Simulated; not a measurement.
Computed with an electronic-structure code on PBE0-D4/def2-TZVP structures; ΔE is electronic, products minus reactants. CBS: MP2 limit from def2 TZ/QZ plus the TZ coupled-cluster correction, frozen cores. This one scheme is used for every species. DFT in def2-TZVPP. One conformer a species, not always the lowest.

Consider the hydrogenolysis of a C–N bond: `NCB(O)O` + H₂ → `CB(O)O` + NH₃.

(1) Is it downhill or uphill in electronic energy at CCSD(T)/CBS, and by how much? (An estimate is asked.)

(2) What do these levels give: PBE-D4, PBE0-D4, B2PLYP, r2SCAN, CCSD(T)/def2-TZVPP, MP2/CBS(def2)? (Best estimate.)

Largest T1 diagnostic among the species: 0.012.

Results:

(1) The calculation gave: Downhill: ΔE = -87.2 kJ/mol.

(2) Computed: PBE-D4 -79.4, PBE0-D4 -83.5, B2PLYP -89.7, r2SCAN -85.8, CCSD(T)/def2-TZVPP -85.6, MP2/CBS(def2) -86.9 kJ/mol.

From PBE to PBE0 (25 % exact exchange), in def2-TZVPP and without D4, ΔE moves by −3.4 kJ/mol. In def2-TZVPP, CCSD(T) changes the Hartree–Fock value by +17.7 kJ/mol (the triples alone add +4.0 kJ/mol) and MP2 changes it by +17.9 kJ/mol. The D4 term adds +7.3 kJ/mol with B3LYP and +3.9 kJ/mol with PBE0; it sums over pairs of atoms, weighted by their polarisabilities, and B3LYP, whose exchange is more repulsive, gets the larger term.

B3LYP here is the variant with VWN-RPA as its local correlation; programs differ in this.

Wall times of runs on species here (2 to 11 atoms): PBE0-D4/def2-TZVPP single point (4 runs), 0.05 to 3.4 s each on 2 to 4 threads; PBE0-D4/def2-TZVP vibrational analysis (3 runs), 0.15 s to 3.3 min each on 2 threads. They ran on AMD EPYC 7R13 or AMD EPYC 9B45 (where recorded). Some hosts were shared, so the times are rough. The program was a development build.
